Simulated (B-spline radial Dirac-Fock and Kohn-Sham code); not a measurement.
# Internal conversion coefficients of Pu at 99.7 keV

Z = 94 (plutonium), transition energy 99.7 keV. These are calculated numbers from a radial atomic solver; the model is a Dirac-Hartree-Slater potential of the neutral atom with a Latter tail (no hole, which puts coefficients of high multipoles low close above an edge), finite nucleus with surface currents. The K shell is not open to conversion at this energy. Subshells that would emit electrons below 1 keV are left out.

| subshell | electron energy (keV) | E2 | E4 | M1 | M3 | M5 |
| --- | --- | --- | --- | --- | --- | --- |
| L1 | 76.60 | 0.357 | 108 | 3.84 | 380 | 20300 |
| L2 | 77.43 | 6.97 | 2540 | 0.491 | 52.5 | 4040 |
| L3 | 81.64 | 4.55 | 1320 | 0.0205 | 701 | 195000 |
| M1 | 93.77 | 0.114 | 44.2 | 0.924 | 125 | 10400 |
| M2 | 94.15 | 1.89 | 893 | 0.132 | 18.2 | 1930 |
| M3 | 95.14 | 1.30 | 433 | 0.00559 | 228 | 86200 |
| M4 | 95.73 | 0.0203 | 161 | 0.000411 | 3.85 | 2390 |
| M5 | 95.92 | 0.0109 | 146 | 0.000223 | 3.08 | 16500 |
| N1 | 98.14 | 0.0338 | 13.9 | 0.256 | 37.1 | 3420 |
| N2 | 98.32 | 0.523 | 263 | 0.0365 | 5.35 | 612 |
| N3 | 98.58 | 0.362 | 124 | 0.00153 | 65.0 | 26500 |
| N4 | 98.85 | 0.00626 | 52.0 | 0.000126 | 1.24 | 812 |
| N5 | 98.90 | 0.00326 | 47.2 | 6.76e-05 | 0.984 | 5550 |
| N6 | 99.26 | 3.66e-05 | 0.0644 | 9.79e-07 | 0.00301 | 19.4 |
| N7 | 99.28 | 3.90e-05 | 0.141 | 8.66e-07 | 0.000152 | 33.6 |
| total |  | 16.4 | 6290 | 5.80 | 1650 | 384000 |

Problem. For a pure E4 transition, what fraction of decays emits a photon?

Solution. 1/(1 + α) = 0.000159 with the total α = 6290; the total includes the outer subshells that are not listed.
